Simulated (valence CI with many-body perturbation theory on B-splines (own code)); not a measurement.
# Fr56+ in brief

Method: configuration interaction combined with many-body perturbation theory (CI+MBPT): three valence electrons over a frozen Dirac-Fock core [Ar] 3d10, radial functions for each j: 11 s, 11 p, 9 d, 7 f, 5 g, 2 h, 1 i, with the one-electron correlation potential Σ1, the two-electron term Σ2, the three-electron term Σ3, Breit, model QED; selected CI, second order for the rest (own B-spline code, finite nucleus).

No measured spectrum was set against this ion. As an estimate, large intervals hold to a few tenths of a per cent, small ones and those within an open d or f shell to about a per cent.

Levels are named by their leading jj configuration (3d3/2^4 stands for four electrons in 3d with j = 3/2), which in mixed levels can hold well under half, so a name can repeat and another be missing.

Rates and lifetimes use the calculated energies. Strong lines usually hold to 10 to 20 %, long lifetimes can be off by a factor of two.

**Question.** What is the ground level?

**Answer.** (4s^2 4p1/2) J=1/2, composition 100 % 4s2 4p 2P°, g = 0.655.

**Question.** What are the static dipole polarisabilities of the lowest levels?

**Answer.** (4s^2 4p1/2) J=1/2 0.0125 bohr³, of which the core gives 0.000922.

**Question.** What is the ionisation energy?

**Answer.** 3636.3 eV; NIST lists 3635 ± 5 eV (theoretical).

**Question.** Name the longest-lived excited levels whose lifetime is computed, and their main decay.

**Answer.** (4s 4p3/2 4d5/2) J=9/2 at 6664.6 × 10³ cm⁻¹ lives 16.7 ns, mostly by M1 to (4s 4p1/2 4d5/2) J=7/2; (4s^2 4p3/2) J=3/2 at 1883.5 × 10³ cm⁻¹ lives 7.46 ns, mostly by E1 to (4s 4p1/2^2) J=1/2.

**Question.** Where does the other parity begin?

**Answer.** At (4s 4p1/2^2) J=1/2, 1067.7 × 10³ cm⁻¹.

Time and hardware: the calculation behind this took 3.6 min (wall time) on one thread of Intel Xeon Platinum 8259CL (Skylake/Cascade Lake). The host was shared, so the time is rough.
